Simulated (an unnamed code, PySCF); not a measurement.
A series of C-H bond dissociation energy values:

A. C[SiH](C)F [fluoro(dimethyl)silane] -> [CH2][SiH](C)F + H atom
B. C[Si](O)(O)O -> [CH2][Si](O)(O)O + H atom
C. CCCCF -> CCC[CH]F + H atom
D. CCNCC [N-ethylethanamine] → C[CH]NCC + H atom

Quantity: bond dissociation energy (enthalpy at 298 K, with B3LYP-D3(BJ) rigid-rotor harmonic-oscillator terms), kJ/mol. Each molecule is optimised on its own at B3LYP-D3(BJ)/def2-TZVP (unnamed code), one conformer each, not searched for the lowest. Frequencies are from the unnamed code or PySCF. Cores are frozen in the correlated levels unless marked. Open shells are spin-unrestricted. No spin-orbit coupling. No relativistic terms. Basis-set limits of correlation are two-point, X^-3; Hartree-Fock from the larger set. The bracket is a focal-point correction in the basis named.

```
   revPBE-D3(BJ)/def2-TZVPD (unnamed code + dftd3)  r2SCANh/def2-TZVPD (unnamed code)  B2PLYP/def2-TZVPD (unnamed code)  RI-MP2/CBS(cc-pV(T+d)Z,cc-pV(Q+d)Z)+[CCSD(T)-MP2]/cc-pV(T+d)Z (unnamed code)
-  -----------------------------------------  ---------------------------  --------------------------  ----------------------------------------------------------------------
A                                      406.8                        405.0                       415.5                                                                   428.1
B                                      407.1                        405.5                       415.9                                                                   428.6
C                                      387.7                        390.0                       403.6                                                                   420.2
D                                      352.6                        357.5                       367.8                                                                   387.1
```
